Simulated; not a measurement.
Results of a calculation; reference values are marked as such.
Question: Coulomb parameter of the 4d shell of the cadmium ion Cd3+ in the model configuration [Kr] 4d7 5p2, as a second difference U = [E(n + 0.25) + E(n - 0.25) - 2 E(n)] / (0.25)^2 with all orbitals relaxed. "Bare": the charge of the atom changes with n. "Screened": the 5p shell takes up the change at fixed total charge, which measures U(4d,4d) + U(5p,5p) - 2 U(4d,5p). Code: a radial shooting solver on a logarithmic mesh with Libxc functionals. Model: Dirac Kohn-Sham, PBE, spin-unpolarised, spherical densities, finite nucleus; open shells are shared between the two j in proportion to 2j + 1; Fermi nuclear charge, rms radius 4.6087 fm. Estimate both.

Answer: U(bare) = 16.510 eV, U(screened by 5p) = 3.832 eV.

Timing: 5 timed runs behind this took 0.11 s of wall time each, on one thread (processor not recorded).
